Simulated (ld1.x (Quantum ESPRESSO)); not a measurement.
K (Z = 19): excitation energies, all-electron against PAW

```
Element                 : potassium (K)
Generator               : ld1.x (Quantum ESPRESSO) 7.5
Type                    : PAW
Functional              : PBEsol
Relativity              : scalar-relativistic
Frozen core             : [Ne]
Valence charge          : 9
Reference configuration : 3s2 3p6 4s0.5 4p0.5
Partial waves           : 3s (bound): rcut 1.70, rcutus 2.10 bohr; 4s (bound): rcut 1.70, rcutus 2.10 bohr; 3p (bound): rcut 2.00, rcutus 2.20 bohr; 4p (bound): rcut 2.00, rcutus 2.20 bohr; 3d channel at 0.35 Ry: rc 1.70 bohr
Local potential         : the d channel
Core correction         : Bessel-smoothed model core inside 0.85 bohr
Augmentation charge     : BG, radius 1.60 bohr
```

Energies are relative to the spin-unpolarised reference configuration 3s2 3p6 4s0.5 4p0.5; without spin polarisation the order of configurations can differ from experiment. Not all tests gave a result: test run stopped at test 5 of 6 (negative rho).

Its overlap operator is not positive definite in a basis up to 400 Ry (lowest eigenvalue p -0.33), so the file is unfit for use: the generalised eigenproblem breaks down once the basis is large enough, and its test numbers describe a broken file.

| valence configuration | charge | ΔE all-electron (eV) | error AE − PS (meV) |
| --- | --- | --- | --- |
| 3s2 3p6 4s1 4p0 | 0 | -0.755 | +0.2 |
| 3s2 3p6 4s0 4p0 | +1 | 3.463 | +0.2 |
| 3s2 3p6 4s0.5 4p0 | +0.5 | 0.866 | 0.0 |
| 3s1 3p6 4s1 4p0 | +1 | 41.144 | +44 |

Levels in the configuration 3s2 3p6 4s0.5 4p0:

```tsv
level	all-electron (eV)	pseudo (eV)
3s	-38.077	-38.076
3p	-21.595	-21.593
4s	-4.198	-4.199
```

The ghost test of this file was not conclusive.

Time and hardware: the calculation behind this took 1.4 s (wall time) on one thread (processor not recorded).
